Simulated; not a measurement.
Reaction (redistribution): `N[Si@H](Cl)[Si@@H](N)F` + `N[SiH](Cl)CCl` → `N[SiH](F)CCl` + `N[Si@@H](Cl)[Si@@H](N)Cl`

Isolated molecules relaxed with PBE0-D4/def2-TZVP; ΔE leaves out vibrations. CCSD(T)/CBS adds triple-zeta CCSD(T) − MP2 to the extrapolated MP2 energy (def2 sets, frozen cores). DFT in def2-TZVPP. One conformer a species, not always the lowest.

```tsv
level	ΔE (kJ/mol)	difference from CCSD(T)/CBS
r2SCAN-D4	-7.3	0.1
PBE0-D4	-7.4	0.0
ωB97X-V	-6.8	0.6
B2PLYP	-6.9	0.5
PBE	-6.4	1.0
PBE0	-7.3	0.1
MP2/def2-TZVPP	-6.4	1.0
SCS-MP2/def2-TZVPP	-6.1	1.3
CCSD/def2-TZVPP	-6.7	0.7
CCSD(T)/def2-TZVPP	-6.5	0.9
HF/def2-QZVPP	-8.2	-0.8
MP2/def2-QZVPP	-7.0	0.4
SCS-MP2/def2-QZVPP	-6.8	0.6
HF/CBS(def2)	-8.2	-0.8
MP2/CBS(def2)	-7.4	0.0
CCSD/CBS(def2)	-7.7	-0.3
CCSD(T)/CBS	-7.4	0
```

Largest T1 diagnostic among the species: 0.011.

CCSD(T)/CBS has its own doubt, a few kJ/mol and more with outer-core shells, so smaller differences from it don't rank the levels.

Wall time of a run on species here: PBE0-D4/def2-TZVP vibrational analysis, 2.5 min. It ran on 4 threads of Arm Neoverse V2. Shared host; development build.
